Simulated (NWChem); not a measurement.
Species: InH4OF; SMILES of its parts O.[F][InH2]

```xyz
7

In     0.0463     0.4953    -0.0046
H      0.2295     1.0969    -1.6087
H      0.3185     0.9900     1.6306
F     -1.3716    -1.0204     0.0017
O      1.0205    -1.6698    -0.0708
H      0.0189    -1.8547    -0.0497
H      1.3435    -1.9613     0.8035
```
Atoms are numbered in this order, from 1.

Geometry: optimised at PBE-D3(BJ)/def2-SVP. B3LYP is NWChem's, with the RPA form of VWN correlation. def2 effective core potentials on In; no spin-orbit coupling.

Problem. List the 6 lowest vertical singlet excitations from B3LYP/def2-SVP with def2 effective core potentials on In, TDA (NWChem).

Solution. 
```csv
state,energy (eV),oscillator strength,leading excitation (squared amplitude)
S1,6.13,0.001,HOMO → LUMO (0.99)
S2,6.91,0.002,HOMO−1 → LUMO (0.91)
S3,7.10,0.010,HOMO → LUMO+1 (0.49)
S4,7.28,0.013,HOMO−3 → LUMO (0.71)
S5,7.34,0.035,HOMO−2 → LUMO (0.68)
S6,7.70,0.059,HOMO−1 → LUMO+1 (0.80)
```
